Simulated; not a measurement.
Results of a calculation; reference values are marked as such.
Question: Successive ionisation energies (eV) of one element, from differences of total energies of ions in their ground configurations, starting at charge 66: 7682.1, 7856.1, 8031.5, 8511.6, 8662.1, 8813.0, 8964.2, 9931.2, 10098.0, 10460.5, 10609.7, 22385, 22788, 23193, 23598, 27186, 27669, 28371, 28735, 114460, 115941. Level of theory: Dirac Kohn-Sham, BLYP, spin-unpolarised, spherical densities, finite nucleus; open shells fill j = l - 1/2 first; Fermi nuclear charge, rms radius 5.6951 fm (a radial shooting solver on a logarithmic mesh with Libxc functionals). Which element is it?

Answer: Francium (Z = 87). The first species listed is Fr66+ in [Ar] 3d3, the last Fr86+ in 1s1.

Time and hardware: 21 timed runs behind this took 0.03 to 0.1 s of wall time each (median 0.06 s), on one thread (processor not recorded).
